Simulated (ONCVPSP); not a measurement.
# Building the ONCV potential for thorium (LDA (Perdew-Zunger), fully relativistic).

ONCVPSP 4.0.1 was run on this input:

```
# ATOM AND REFERENCE CONFIGURATION
# atsym  z   nc   nv     iexc    psfile
  Th 90.00   13    4        3      upf
#
#   n    l    f
    1    0    2.00
    2    0    2.00
    2    1    6.00
    3    0    2.00
    3    1    6.00
    3    2   10.00
    4    0    2.00
    4    1    6.00
    4    2   10.00
    4    3   14.00
    5    0    2.00
    5    1    6.00
    5    2   10.00
    6    0    2.00
    6    1    6.00
    6    2    3.00
    7    0    1.00
#
# PSEUDOPOTENTIAL AND OPTIMIZATION
# lmax
    3
#
#   l,   rc,      ep,       ncon, nbas, qcut
    0    2.95    0.00    5    9    5.40
    1    1.95    0.00    3    7    3.80
    2    2.95    0.00    3    7    3.70
    3    2.65    0.17    4    9    4.90
#
# LOCAL POTENTIAL
# lloc, lpopt,  rc(5),   dvloc0
    4    5    1.80    1.00
#
# VANDERBILT-KLEINMAN-BYLANDER PROJECTORs
# l, nproj, debl
    0    2    4.00
    1    2    3.00
    2    2    2.00
    3    2    1.80
#
# MODEL CORE CHARGE
# icmod, fcfact, rcfact
    1    0.60    0.00
#
# LOG DERIVATIVE ANALYSIS
# epsh1, epsh2, depsh
   -3.00    5.00    0.02
#
# OUTPUT GRID
# rlmax, drl
    6.00    0.01
#
# TEST CONFIGURATIONS
# ncnf
    4
# nvcnf
#   n    l    f
    4
    6    0    2.00
    6    1    6.00
    6    2    2.00
    7    0    2.00
#
    4
    6    0    2.00
    6    1    6.00
    6    2    2.00
    7    0    1.00
#
    4
    6    0    2.00
    6    1    6.00
    6    2    2.00
    7    0    0.00
#
    4
    6    0    1.00
    6    1    6.00
    6    2    2.00
    7    0    2.00
#
```

Command:

```bash
oncvpspr.x < Th.dat > Th.out
```

The program printed (shortened: citation, most of the input echo, consistency checks and plot data are left out):

```
ONCVPSP  (Optimized Norm-Conservinng Vanderbilt PSeudopotential)
relativistic version 4.0.1

#   n    l    f        energy (Ha)
    1    0    2.00    -4.0326521D+03
    2    0    2.00    -7.4697055D+02
    2    1    6.00    -5.9370962D+02    -7.1980871D+02
    3    0    2.00    -1.8712372D+02
    3    1    6.00    -1.4591284D+02    -1.7479080D+02
    3    2   10.00    -1.2028343D+02    -1.2621031D+02
    4    0    2.00    -4.6974007D+01
    4    1    6.00    -3.4011462D+01    -4.1464001D+01
    4    2   10.00    -2.3806528D+01    -2.5184410D+01
    4    3   14.00    -1.1864862D+01    -1.2216189D+01
    5    0    2.00    -1.0326109D+01
    5    1    6.00    -6.5061083D+00    -8.2249956D+00
    5    2   10.00    -3.1852388D+00    -3.4376356D+00
    6    0    2.00    -1.6502631D+00
    6    1    6.00    -7.5536785D-01    -1.0446856D+00
    6    2    3.00    -9.1117800D-02    -1.0889987D-01
    7    0    1.00    -1.5532318D-01

Reference configufation results
  iterations    27
  all-electron total energy (Ha)   -2.65230010D+04

Begin loop to  construct optimized pseudo wave functions
and semi-local pseudopoentials for all angular momenta

Calculating optimized projector #   1

 for l=   0

    Fraction of norm inside rc  0.990435
    Optimizing pswf for qcut=   5.40 a_B^-1,  ecut=  14.58 Ha
    Residual kinetic energy error=  8.10D-08 Ha

    Energy error per electron        Cutoff
         Ha          eV             Ha
         0.01000     0.27211        6.45
         0.00100     0.02721        8.85
         0.00010     0.00272       10.65
         0.00001     0.00027       12.15

Calculating optimized projector #   2

 for l=   0

    Fraction of norm inside rc  0.184506
    Optimizing pswf for qcut=   5.40 a_B^-1,  ecut=  14.58 Ha
    Residual kinetic energy error=  1.20D-07 Ha

    Energy error per electron        Cutoff
         Ha          eV             Ha
         0.01000     0.27211        5.12
         0.00100     0.02721        8.33
         0.00010     0.00272       10.45
         0.00001     0.00027       12.12

   Wellstate for l =  1  n =  8 kap= -2
     eigenvalue =   2.2446
     asymptotic potential =   2.7446
     half-point radius =  3.6642

Calculating optimized projector #   1

 for l=   1

    Fraction of norm inside rc  0.539316
    Optimizing pswf for qcut=   3.79 a_B^-1,  ecut=   7.18 Ha
    Residual kinetic energy error=  4.64D-03 Ha

    Energy error per electron        Cutoff
         Ha          eV             Ha
         0.01000     0.27211        5.38
         0.00100     0.02721       25.14
         0.00010     0.00272       54.20
         0.00001     0.00027      102.26

Calculating optimized projector #   2

 for l=   1

    Fraction of norm inside rc  0.099132
    Optimizing pswf for qcut=   3.79 a_B^-1,  ecut=   7.18 Ha
    Residual kinetic energy error=  2.53D-02 Ha

    Energy error per electron        Cutoff
         Ha          eV             Ha
         0.01000     0.27211        8.65
         0.00100     0.02721       24.81
         0.00010     0.00272       49.47
         0.00001     0.00027       58.70

   Wellstate for l =  1  n =  8 kap=  1
     eigenvalue =   1.9553

Calculating optimized projector #   1

 for l=   1

    Fraction of norm inside rc  0.694346
    Optimizing pswf for qcut=   3.79 a_B^-1,  ecut=   7.18 Ha
    Residual kinetic energy error=  3.26D-03 Ha

    Energy error per electron        Cutoff
         Ha          eV             Ha
         0.01000     0.27211        3.96
         0.00100     0.02721       24.90
         0.00010     0.00272       56.15

Calculating optimized projector #   2

 for l=   1

    Fraction of norm inside rc  0.110280
    Optimizing pswf for qcut=   3.79 a_B^-1,  ecut=   7.18 Ha
    Residual kinetic energy error=  1.69D-02 Ha

    Energy error per electron        Cutoff
         Ha          eV             Ha
         0.01000     0.27211        8.44
         0.00100     0.02721       29.02
         0.00010     0.00272       53.83
         0.00001     0.00027       74.74

   Wellstate for l =  2  n =  8 kap= -3
     eigenvalue =   1.9089
     asymptotic potential =   2.4089
     half-point radius =  4.6541

Calculating optimized projector #   1

 for l=   2

    Fraction of norm inside rc  0.458904
    Optimizing pswf for qcut=   3.70 a_B^-1,  ecut=   6.84 Ha
    Residual kinetic energy error=  7.44D-07 Ha

    Energy error per electron        Cutoff
         Ha          eV             Ha
         0.01000     0.27211        2.95
         0.00100     0.02721        4.14
         0.00010     0.00272        5.07
         0.00001     0.00027        5.95

Calculating optimized projector #   2

 for l=   2

    Fraction of norm inside rc  0.243298
    Optimizing pswf for qcut=   3.70 a_B^-1,  ecut=   6.84 Ha
    Residual kinetic energy error=  4.64D-05 Ha

    Energy error per electron        Cutoff
         Ha          eV             Ha
         0.01000     0.27211        4.50
         0.00100     0.02721        5.26
         0.00010     0.00272        6.09
         0.00001     0.00027       16.81

   Wellstate for l =  2  n =  8 kap=  2
     eigenvalue =   1.8911

Calculating optimized projector #   1

 for l=   2

    Fraction of norm inside rc  0.514665
    Optimizing pswf for qcut=   3.70 a_B^-1,  ecut=   6.84 Ha
    Residual kinetic energy error=  2.48D-06 Ha

    Energy error per electron        Cutoff
         Ha          eV             Ha
         0.01000     0.27211        3.27
         0.00100     0.02721        4.52
         0.00010     0.00272        5.46
         0.00001     0.00027        6.59

Calculating optimized projector #   2

 for l=   2

    Fraction of norm inside rc  0.254775
    Optimizing pswf for qcut=   3.70 a_B^-1,  ecut=   6.84 Ha
    Residual kinetic energy error=  5.49D-05 Ha

    Energy error per electron        Cutoff
         Ha          eV             Ha
         0.01000     0.27211        4.64
         0.00100     0.02721        5.29
         0.00010     0.00272        5.99
         0.00001     0.00027       15.75

WARNING wellstate: localized bound state found for n= 5 l= 3
WARNING this state with energy -0.09729009
WARNING will be used for the first projector

   Wellstate for l =  3  n =  7 kap= -4
     eigenvalue =   1.7027
     asymptotic potential =   2.2027
     half-point radius =  4.4201

Calculating optimized projector #   1

 for l=   3

    Fraction of norm inside rc  0.886674
    Optimizing pswf for qcut=   4.89 a_B^-1,  ecut=  11.97 Ha
    Residual kinetic energy error=  3.48D-03 Ha

    Energy error per electron        Cutoff
         Ha          eV             Ha
         0.01000     0.27211       11.06
         0.00100     0.02721       24.66
         0.00010     0.00272       49.35
         0.00001     0.00027       64.79

Calculating optimized projector #   2

 for l=   3

    Fraction of norm inside rc  0.312577
    Optimizing pswf for qcut=   4.89 a_B^-1,  ecut=  11.97 Ha
    Residual kinetic energy error=  4.47D-02 Ha

    Energy error per electron        Cutoff
         Ha          eV             Ha
         0.01000     0.27211       20.21
         0.00100     0.02721       57.72
         0.00010     0.00272       65.25
         0.00001     0.00027       89.53

   Wellstate for l =  3  n =  5 kap=  3
     eigenvalue =   0.1700

   Wellstate for l =  3  n =  7 kap=  3
     eigenvalue =   1.6790

Calculating optimized projector #   1

 for l=   3

    Fraction of norm inside rc  0.901493
    Optimizing pswf for qcut=   4.89 a_B^-1,  ecut=  11.97 Ha
    Residual kinetic energy error=  3.77D-03 Ha

    Energy error per electron        Cutoff
         Ha          eV             Ha
         0.01000     0.27211       11.14
         0.00100     0.02721       27.52
         0.00010     0.00272       49.66
         0.00001     0.00027       65.28

Calculating optimized projector #   2

 for l=   3

    Fraction of norm inside rc  0.316542
    Optimizing pswf for qcut=   4.89 a_B^-1,  ecut=  11.97 Ha
    Residual kinetic energy error=  4.74D-02 Ha

    Energy error per electron        Cutoff
         Ha          eV             Ha
         0.01000     0.27211       20.71
         0.00100     0.02721       58.03
         0.00010     0.00272       65.47
         0.00001     0.00027       90.92

Construct Vanderbilt / Kleinmman-Bylander projectors

B matrix Hermiticity error, ll=  0  kap= -1
   1   2    1.3756D-04

  Orthonormal projector coefficients  5.5434E+00  7.0079E-01

B matrix Hermiticity error, ll=  1  kap= -2
   1   2   -3.5480D-04

  Orthonormal projector coefficients  5.9538E+00  1.5743E+00

B matrix Hermiticity error, ll=  1  kap=  1
   1   2   -4.3498D-04

  Orthonormal projector coefficients  5.5093E+00  1.5800E+00

B matrix Hermiticity error, ll=  2  kap= -3
   1   2   -1.1529D-04

  Orthonormal projector coefficients  2.8205E+00  3.9499E-01

B matrix Hermiticity error, ll=  2  kap=  2
   1   2   -1.2299D-04

  Orthonormal projector coefficients  2.8069E+00  4.0250E-01

B matrix Hermiticity error, ll=  3  kap= -4
   1   2   -2.1204D-04

  Orthonormal projector coefficients -3.7150E+00 -1.6449E+00

B matrix Hermiticity error, ll=  3  kap=  3
   1   2   -2.2051D-04

  Orthonormal projector coefficients -3.7840E+00 -1.6919E+00

 Orthonormal scalar projector coefficients, l =  1
  5.7468E+00  1.6083E+00  2.0825E-02  5.9192E-03

 Orthonormal spin-orbit projector coefficients, l =  1
  8.7564E-01 -6.7235E-01  1.4327E-01 -5.4028E-02

 Orthonormal scalar projector coefficients, l =  2
  2.8124E+00  3.9852E-01  2.0886E-03  1.0119E-05

 Orthonormal spin-orbit projector coefficients, l =  2
 -7.4575E-02  6.1514E-02  1.5662E-02 -1.4652E-04

 Orthonormal scalar projector coefficients, l =  3
 -3.7445E+00 -1.6650E+00 -4.1782E-05 -2.2017E-06

 Orthonormal spin-orbit projector coefficients, l =  3
  2.2372E-02  1.3311E-02 -2.4344E-03 -8.7909E-05

Model core correction analysis
  based on d2Exc/dn_idn_j

d2excae - all-electron derivatives

   -1.794101D-02   -1.424295D-02   -4.125619D-03   -1.388020D-03
   -1.424287D-02   -1.406727D-02   -6.085661D-03   -1.747781D-03
   -4.126164D-03   -6.086350D-03   -4.810745D-03   -1.833903D-03
   -1.388034D-03   -1.747791D-03   -1.833932D-03   -1.050466D-03

d2excps - pseudofunction derivatives with no core correction

   -3.653141D-02   -2.491938D-02   -6.933080D-03   -3.223510D-03
   -2.492072D-02   -2.251488D-02   -9.313008D-03   -2.961009D-03
   -6.933369D-03   -9.313185D-03   -6.812859D-03   -2.621875D-03
   -3.223986D-03   -2.961076D-03   -2.621979D-03   -1.592966D-03

rms 2nd derivative error    6.599179E-03

Polynomial model core charge

d2excps - pseudofunction derivatives with core correction

   -1.888627D-02   -1.642476D-02   -5.696027D-03   -1.554599D-03
   -1.642477D-02   -1.769878D-02   -8.448517D-03   -2.243450D-03
   -5.695633D-03   -8.448181D-03   -6.601582D-03   -2.530231D-03
   -1.554576D-03   -2.243445D-03   -2.530334D-03   -1.417860D-03

rms 2nd derivative error    1.668680E-03

Pseudoatom total energy  -36.453607

Diagnostic tests using Vanderbilt-Kleinman-Bylander pseudopotentials
  relativistic with J = L +/- 1/2 projectors

   l  kap   rcore       rmatch      e in        delta e    norm test   slope test

   0  -1   2.9558133   3.0455582  -1.6502631   0.0000005   1.0001340   1.0001213
   0  -1   2.9558133   3.0455582  -0.1553232   0.0000002   1.0000193   1.0000148

   1  -2   1.9562139   2.0156088  -0.7553678   0.0001133   1.0001014   1.0005068
   1   1   1.9562139   2.0156088  -1.0446856   0.0001257   1.0001238   1.0002957
   1  -2   1.9562139   2.0156088   2.2446322  -0.0000341   1.0004686   1.0004686
   1   1   1.9562139   2.0156088   2.1266579   0.0001384   1.0003394   1.0003394

   2  -3   2.9558133   3.0455582  -0.0911178   0.0000019   1.0000263   1.0000826
   2   2   2.9558133   3.0455582  -0.1088999   0.0000016   1.0000271   1.0000251
   2  -3   2.9558133   3.0455582   1.9088822   0.0000576   1.0001484   1.0001484
   2   2   2.9558133   3.0455582   1.8831969   0.0000472   1.0001480   1.0001480

   3  -4   2.6540760   2.7346595  -0.0972901  -0.0000023   1.0001177   1.0001237
   3   3   2.6540760   2.7346595  -0.1209636  -0.0000013   1.0001319   1.0001198
   3  -4   2.6540760   2.7346595   1.7027099   0.0000139   1.0001180   1.0001180
   3   3   2.6540760   2.7346595   1.6931468   0.0000141   1.0001184   1.0001184

Diagnostic tests using Vanderbilt-Kleinman-Bylander pseudopotentials
  relativistic with scalar and spin-orbit non-local projectors

   l  kap   rcore       rmatch      e in        delta e    norm test   slope test

   0  -1   2.9558133   3.0455582  -1.6502631   0.0000005   1.0001340   1.0001213
   0  -1   2.9558133   3.0455582  -0.1553232   0.0000002   1.0000193   1.0000148

   1  -2   1.9562139   2.0156088  -0.7553678   0.0001133   1.0001014   1.0005068
   1   1   1.9562139   2.0156088  -1.0446856   0.0001257   1.0001238   1.0002957
   1  -2   1.9562139   2.0156088   2.2446322  -0.0000341   1.0004686   1.0004686
   1   1   1.9562139   2.0156088   2.1266579   0.0001384   1.0003394   1.0003394

   2  -3   2.9558133   3.0455582  -0.0911178  -0.0001473   0.9998604   0.9972235
   2   2   2.9558133   3.0455582  -0.1088999  -0.0001617   0.9999250   0.9979193
   2  -3   2.9558133   3.0455582   1.9088822   0.0000139   1.0002383   1.0002383
   2   2   2.9558133   3.0455582   1.8831969  -0.0000205   1.0002561   1.0002561

   3  -4   2.6540760   2.7346595  -0.0972901  -0.0000008   1.0001146   1.0001241
   3   3   2.6540760   2.7346595  -0.1209636   0.0000003   1.0001287   1.0001198
   3  -4   2.6540760   2.7346595   1.7027099   0.0000180   1.0001173   1.0001173
   3   3   2.6540760   2.7346595   1.6931468   0.0000182   1.0001176   1.0001176

Ghost test for J = L + 1/2

 Testing for bound ghosts
   n   l    E NL Schr. Eq   E Basis Diag.   E Cutoff

   1   0       -1.650263       -1.650262     40.36
   2   0       -0.155323       -0.151881     40.36

   2   1       -0.755255       -0.754987     58.15

   3   2       -0.091116       -0.089204     29.49

   4   3       -0.097292       -0.097094     70.19

 Testing for highly-localized positive-energy ghosts
       l    <radius>/rc     E Basis Diag.   E Cutoff

       0        0.680563        1.829392     40.36  WARNING - GHOST(+)

       1        0.758500        5.212465     58.15  WARNING - GHOST(+)

Ghost test for J = L - 1/2

 Testing for bound ghosts
   n   l    E NL Schr. Eq   E Basis Diag.   E Cutoff

   1   0       -1.650263       -1.650262     40.36
   2   0       -0.155323       -0.151881     40.36

   2   1       -1.044560       -1.044560     58.15

   3   2       -0.108898       -0.107631     29.49

   4   3       -0.120965       -0.120831     70.19

 Testing for highly-localized positive-energy ghosts
       l    <radius>/rc     E Basis Diag.   E Cutoff

       0        0.680563        1.829392     40.36  WARNING - GHOST(+)

Test configuration 0

   n   l kap    f        eae           eps        diff
   1   0  -1  2.0000-4032.65207369
   2   0  -1  2.0000 -746.97054689
   2   1  -2  4.0000 -593.70962228
   2   1   1  2.0000 -719.80870559
   3   0  -1  2.0000 -187.12372104
   3   1  -2  4.0000 -145.91284280
   3   1   1  2.0000 -174.79079822
   3   2  -3  6.0000 -120.28343396
   3   2   2  4.0000 -126.21031180
   4   0  -1  2.0000  -46.97400738
   4   1  -2  4.0000  -34.01146202
   4   1   1  2.0000  -41.46400112
   4   2  -3  6.0000  -23.80652819
   4   2   2  4.0000  -25.18440991
   4   3  -4  8.0000  -11.86486232
   4   3   3  6.0000  -12.21618885
   5   0  -1  2.0000  -10.32610940
   5   1  -2  4.0000   -6.50610834
   5   1   1  2.0000   -8.22499564
   5   2  -3  6.0000   -3.18523882
   5   2   2  4.0000   -3.43763565
   6   0  -1  2.0000   -1.65026312   -1.65026259    5.31E-07
   6   1  -2  4.0000   -0.75536785   -0.75525454    1.13E-04
   6   1   1  2.0000   -1.04468560   -1.04455986    1.26E-04
   6   2  -3  1.8000   -0.09111780   -0.09111587    1.93E-06
   6   2   2  1.2000   -0.10889987   -0.10889825    1.62E-06
   7   0  -1  1.0000   -0.15532318   -0.15532296    2.17E-07

    Total energies and differences
      AE_ref= -2.65230010E+04  AE_tst= -2.65230010E+04  dif=  0.00E+00
      PS_ref= -3.64536074E+01  PS_tst= -3.64536074E+01  dif=  0.00E+00
      PSP excitation error=  0.00E+00

Test configuration 1

   n   l kap    f        eae           eps        diff
   1   0  -1  2.0000-4032.68780518
   2   0  -1  2.0000 -747.00851062
   2   1  -2  4.0000 -593.74761059
   2   1   1  2.0000 -719.84643911
   3   0  -1  2.0000 -187.16145892
   3   1  -2  4.0000 -145.95056660
   3   1   1  2.0000 -174.82854634
   3   2  -3  6.0000 -120.32132960
   3   2   2  4.0000 -126.24822885
   4   0  -1  2.0000  -47.01149828
   4   1  -2  4.0000  -34.04893496
   4   1   1  2.0000  -41.50149660
   4   2  -3  6.0000  -23.84403682
   4   2   2  4.0000  -25.22192503
   4   3  -4  8.0000  -11.90235740
   4   3   3  6.0000  -12.25368779
   5   0  -1  2.0000  -10.36348893
   5   1  -2  4.0000   -6.54346205
   5   1   1  2.0000   -8.26236588
   5   2  -3  6.0000   -3.22268276
   5   2   2  4.0000   -3.47506821
   6   0  -1  2.0000   -1.68663097   -1.68467158    1.96E-03
   6   1  -2  4.0000   -0.78768175   -0.78731337    3.68E-04
   6   1   1  2.0000   -1.07942649   -1.07838203    1.04E-03
   6   2  -3  1.2000   -0.11047818   -0.11070852   -2.30E-04
   6   2   2  0.8000   -0.12973888   -0.12996508   -2.26E-04
   7   0  -1  2.0000   -0.16806973   -0.16790038    1.69E-04

    Total energies and differences
      AE_ref= -2.65230010E+04  AE_tst= -2.65230546E+04  dif= -5.36E-02
      PS_ref= -3.64536074E+01  PS_tst= -3.65070416E+01  dif= -5.34E-02
      PSP excitation error= -1.84E-04

Test configuration 2

   n   l kap    f        eae           eps        diff
   1   0  -1  2.0000-4032.91319449
   2   0  -1  2.0000 -747.23287294
   2   1  -2  4.0000 -593.97194792
   2   1   1  2.0000 -720.07088814
   3   0  -1  2.0000 -187.38584232
   3   1  -2  4.0000 -146.17494726
   3   1   1  2.0000 -175.05292882
   3   2  -3  6.0000 -120.54565197
   3   2   2  4.0000 -126.47254584
   4   0  -1  2.0000  -47.23587847
   4   1  -2  4.0000  -34.27329724
   4   1   1  2.0000  -41.72587445
   4   2  -3  6.0000  -24.06837622
   4   2   2  4.0000  -25.44626979
   4   3  -4  8.0000  -12.12669850
   4   3   3  6.0000  -12.47803140
   5   0  -1  2.0000  -10.58756329
   5   1  -2  4.0000   -6.76739355
   5   1   1  2.0000   -8.48640178
   5   2  -3  6.0000   -3.44636189
   5   2   2  4.0000   -3.69879867
   6   0  -1  2.0000   -1.90929411   -1.90831193    9.82E-04
   6   1  -2  4.0000   -1.00888707   -1.00857632    3.11E-04
   6   1   1  2.0000   -1.30162181   -1.30098054    6.41E-04
   6   2  -3  1.2000   -0.31552780   -0.31561947   -9.17E-05
   6   2   2  0.8000   -0.33739325   -0.33747469   -8.14E-05
   7   0  -1  1.0000   -0.35672831   -0.35661008    1.18E-04

    Total energies and differences
      AE_ref= -2.65230010E+04  AE_tst= -2.65227940E+04  dif=  2.07E-01
      PS_ref= -3.64536074E+01  PS_tst= -3.62465678E+01  dif=  2.07E-01
      PSP excitation error= -3.41E-05

Test configuration 3

   n   l kap    f        eae           eps        diff
   1   0  -1  2.0000-4033.17263267
   2   0  -1  2.0000 -747.49093339
   2   1  -2  4.0000 -594.22996937
   2   1   1  2.0000 -720.32905974
   3   0  -1  2.0000 -187.64384432
   3   1  -2  4.0000 -146.43293837
   3   1   1  2.0000 -175.31093534
   3   2  -3  6.0000 -120.80358276
   3   2   2  4.0000 -126.73047394
   4   0  -1  2.0000  -47.49376960
   4   1  -2  4.0000  -34.53114236
   4   1   1  2.0000  -41.98376282
   4   2  -3  6.0000  -24.32618522
   4   2   2  4.0000  -25.70409312
   4   3  -4  8.0000  -12.38450562
   4   3   3  6.0000  -12.73584551
   5   0  -1  2.0000  -10.84475190
   5   1  -2  4.0000   -7.02427241
   5   1   1  2.0000   -8.74350618
   5   2  -3  6.0000   -3.70274508
   5   2   2  4.0000   -3.95528517
   6   0  -1  2.0000   -2.16325909   -2.16375774   -4.99E-04
   6   1  -2  4.0000   -1.25930251   -1.25915510    1.47E-04
   6   1   1  2.0000   -1.55430709   -1.55431722   -1.01E-05
   6   2  -3  1.2000   -0.54427553   -0.54420660    6.89E-05
   6   2   2  0.8000   -0.56909818   -0.56902034    7.78E-05
   7   0  -1  0.0000   -0.56137264   -0.56137264    0.00E+00

    Total energies and differences
      AE_ref= -2.65230010E+04  AE_tst= -2.65223358E+04  dif=  6.65E-01
      PS_ref= -3.64536074E+01  PS_tst= -3.57883937E+01  dif=  6.65E-01
      PSP excitation error= -1.83E-07

Test configuration 4

   n   l kap    f        eae           eps        diff
   1   0  -1  2.0000-4033.14260130
   2   0  -1  2.0000 -747.45578520
   2   1  -2  4.0000 -594.19464630
   2   1   1  2.0000 -720.29432035
   3   0  -1  2.0000 -187.60749269
   3   1  -2  4.0000 -146.39647419
   3   1   1  2.0000 -175.27466919
   3   2  -3  6.0000 -120.76707942
   3   2   2  4.0000 -126.69401115
   4   0  -1  2.0000  -47.45584851
   4   1  -2  4.0000  -34.49279210
   4   1   1  2.0000  -41.94583506
   4   2  -3  6.0000  -24.28762081
   4   2   2  4.0000  -25.66566912
   4   3  -4  8.0000  -12.34585969
   4   3   3  6.0000  -12.69727059
   5   0  -1  2.0000  -10.80013251
   5   1  -2  4.0000   -6.97630370
   5   1   1  2.0000   -8.69800227
   5   2  -3  6.0000   -3.64840364
   5   2   2  4.0000   -3.90236091
   6   0  -1  1.0000   -2.06539128   -2.07762996   -1.22E-02
   6   1  -2  4.0000   -1.13134379   -1.13339474   -2.05E-03
   6   1   1  2.0000   -1.44235445   -1.44795970   -5.61E-03
   6   2  -3  1.2000   -0.38390480   -0.38262161    1.28E-03
   6   2   2  0.8000   -0.41072708   -0.40963456    1.09E-03
   7   0  -1  2.0000   -0.39696671   -0.39792546   -9.59E-04

    Total energies and differences
      AE_ref= -2.65230010E+04  AE_tst= -2.65211834E+04  dif=  1.82E+00
      PS_ref= -3.64536074E+01  PS_tst= -3.46309179E+01  dif=  1.82E+00
      PSP excitation error= -5.11E-03
```

The run took about 7.5 s on one core of a shared server CPU.
